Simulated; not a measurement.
## Energy profile

The step: CH₅AlO ([CH3][AlH][OH]) + HBr → CH₄AlBrO ([CH3][Al]([OH])[Br]) + H₂; bonds formed: H2–H5; dative contacts that become bonds: Al1–Br6; bonds broken: Al1–H2, H5–Br6 (atoms numbered as in the saddle structure below).

Al1  (-0.311, -0.355, 0.208)
H2  (0.589, -1.613, 0.724)
C3  (0.000, 0.452, -1.523)
O4  (-1.750, -0.062, 1.057)
H5  (1.474, -0.606, 1.452)
Br6  (1.795, 0.801, 1.817)
H7  (-0.530, -0.096, -2.308)
H8  (1.062, 0.457, -1.781)
H9  (-0.362, 1.483, -1.542)
H10  (-1.967, -0.462, 1.896)
(Å)

Electronic energies by CCSD(T) at an estimated basis limit (MP2 extrapolated from triple and quadruple zeta, plus CCSD(T) − MP2 in triple zeta), on PBE0-D4/def2-TZVP structures; CH$_{6}$AlBrO, singlet; no counterpoise correction. Computed with an electronic-structure code (basis: def2-TZVPP and def2-QZVPP); correlated methods freeze the cores. Filled d shells of the heavier atoms are correlated. The def2 sets are not built for correlating such inner shells, so the correlated values are less sure here. Extrapolation: Hartree–Fock as exp(−7.88 √X), correlation as X^−2.97.

Give the profile in kcal/mol, counted from the separated reactants. (An estimate is asked for; the value comes from the calculation.)

The calculation gives:
| point | kcal/mol |
| --- | --- |
| separated: CH$_{5}$AlO (linked as [CH3][AlH][OH]; Al1, H2, C3, O4, H7, H8, H9, H10; singlet) + HBr (H5, Br6; singlet) | 0.00 |
| start structure | -5.04 |
| saddle | -1.44 |
| end structure | -38.98 |
| separated: CH$_{4}$AlBrO (linked as [CH3][Al]([OH])[Br]; Al1, C3, O4, Br6, H7, H8, H9, H10; singlet) + H$_{2}$ (H2, H5; singlet) | -37.50 |
The saddle lies below the separated reactants: the barrier is submerged.

No T1 diagnostic of these runs exceeds 0.012.

For scale, one of the runs: CCSD(T)/def2-TZVPP, 236 basis functions, launched by `dft run in.yaml --threads 8 --pin off --events-out ev --progress --plain --max-ram 19148MiB`. Hardware: 8 CPU threads of an Intel Xeon Platinum 8375C, shared host. Wall time 70 s; peak host memory 4.3 GiB.
